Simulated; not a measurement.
Ionisation ladder of astatine, from At XLV to At LXVI. Each ion is in the ground configuration listed by NIST, and IE = E(next ion) - E(this ion). All-electron calculation, Dirac Kohn-Sham, exchange-only PBE, spin-unpolarised, spherical densities, finite nucleus; open shells fill j = l - 1/2 first; Fermi nuclear charge, rms radius 5.5391 fm. Program: a radial shooting solver on a logarithmic mesh with Libxc functionals.

species        configuration  E (hartree)  IE, Delta-SCF (eV)  IE, NIST (eV)       kind  error (eV)
At XLV              [Kr] 4d5  -21644.0999              2267.7           2266     theory        +1.7
At XLVI             [Kr] 4d4  -21560.7616              2374.1           2373     theory        +1.1
At XLVII            [Kr] 4d3  -21473.5153              2441.8           2439     theory        +2.8
At XLVIII           [Kr] 4d2  -21383.7819              2510.0           2510     theory        0.0
At XLIX             [Kr] 4d1  -21291.5416              2578.7           2576     theory        +2.7
At L                    [Kr]  -21196.7749              2844.0           2841     theory        +3.0
At LI      [Ar] 3d10 4s2 4p5  -21092.2611              2910.7           2905     theory        +5.7
At LII     [Ar] 3d10 4s2 4p4  -20985.2963              2977.6           2977     theory        +0.6
At LIII    [Ar] 3d10 4s2 4p3  -20875.8719              3044.7           3042     theory        +2.7
At LIV     [Ar] 3d10 4s2 4p2  -20763.9812              3323.3           3312     theory       +11.3
At LV      [Ar] 3d10 4s2 4p1  -20641.8513              3395.7           3388     theory        +7.7
At LVI         [Ar] 3d10 4s2  -20517.0610              3591.0           3573     theory       +18.0
At LVII        [Ar] 3d10 4s1  -20385.0949              3662.9           3649  semi-emp.       +13.9
At LVIII           [Ar] 3d10  -20250.4844              5975.6           5976     theory        -0.4
At LIX              [Ar] 3d9  -20030.8849              6130.1           6122     theory        +8.1
At LX               [Ar] 3d8  -19805.6097              6285.9           6279     theory        +6.9
At LXI              [Ar] 3d7  -19574.6058              6443.2           6445     theory        -1.8
At LXII             [Ar] 3d6  -19337.8212              6601.9           6604     theory        -2.1
At LXIII            [Ar] 3d5  -19095.2046              6762.0           6759     theory        +3.0
At LXIV             [Ar] 3d4  -18846.7058              7071.9           7068     theory        +3.9
At LXV              [Ar] 3d3  -18586.8168              7239.5           7230     theory        +9.5
At LXVI             [Ar] 3d2  -18320.7712              7408.3           7410     theory        -1.7

Reference values: NIST Atomic Spectra Database (exp. = measured, semi-emp. = semi-empirical, theory = theoretical value adopted there). The ionisation energy per charge of the ion left behind rises most, in proportion, at At LVIII ([Ar] 3d10), from 64.262 to 103.03 eV. Spin polarisation and multiplet splitting are left out, so open shells lie too high by an amount that depends on their filling.

Beside tabulated values, note that spin-unpolarised runs miss the spin-polarisation part of the exchange energy of open shells.

Cost: 23 timed runs behind this took 0.06 to 0.11 s of wall time each (median 0.08 s), on one thread (processor not recorded).
